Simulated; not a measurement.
Numerical settings for neutral meitnerium, [Rn] 5f14 6d7 7s2. Calculated with a radial shooting solver on a logarithmic mesh with Libxc functionals: Dirac Kohn-Sham, LDA (Slater exchange, Perdew-Wang correlation), spin-unpolarised, spherical densities, finite nucleus; open shells are shared between the two j in proportion to 2j + 1; Fermi nuclear charge, rms radius 6.02 fm (estimated from 0.836 A^(1/3) + 0.57 fm). The defaults (mesh step 0.008 in ln r, mesh end at 40 bohr or more with all orbitals vanishing there, Anderson mixing 0.5 over 9 steps, residual threshold near 1e-9 with the energy settled to 1e-9 hartree or 1e-11 of itself, here a cap of 88 iterations) give E = -43929.208 hartree and 6d5/2 at -5.344 eV in 15 iterations. Run on one thread of a shared host, so times are rough (Intel(R) Xeon(R) 6975P-C): 0.18 s of CPU time, 0.18 s wall, 15 iterations on 2440 mesh points. Changes against that run (0 stands for a change within the tolerance of the run):

| setting | iterations | converged | E (mhartree) | e(6d5/2) (meV) | CPU (s) |
|---|---|---|---|---|---|
| mesh step in ln r 0.08 | 2 | no | diverged | - | 0.02 |
| mesh step in ln r 0.03 | 15 | yes | +0.0528 | 0 | 0.05 |
| mesh step in ln r 0.02 | 15 | yes | +0.00546 | 0 | 0.07 |
| mesh end (bohr) 8 | 15 | yes | +1.44 | +77.3 | 0.17 |
| mesh end (bohr) 12 | 15 | yes | +0.00478 | +0.619 | 0.17 |
| residual threshold 1e-16 | 88 | no | 0 | 0 | 0.47 |
| residual threshold 0.1 | 10 | yes | 0 | -1.55 | 0.14 |
| mixing 0.01 | 27 | yes | 0 | 0 | 0.31 |
| linear mixing, mixing 0.2 | 88 | yes | 0 | 0 | 0.74 |
| linear mixing, mixing 0.05 | 88 | no | +0.211 | -35.7 | 0.92 |
| mixing history 20 | 21 | yes | 0 | 0 | 0.22 |
| iteration cap 3 | 3 | no | +83.4 | -533 | 0.06 |

Settings that end as converged yet miss the energy by more than 1 mhartree: mesh end (bohr) 8 (+0.00144 hartree). A mesh that ends early acts as a hard wall.
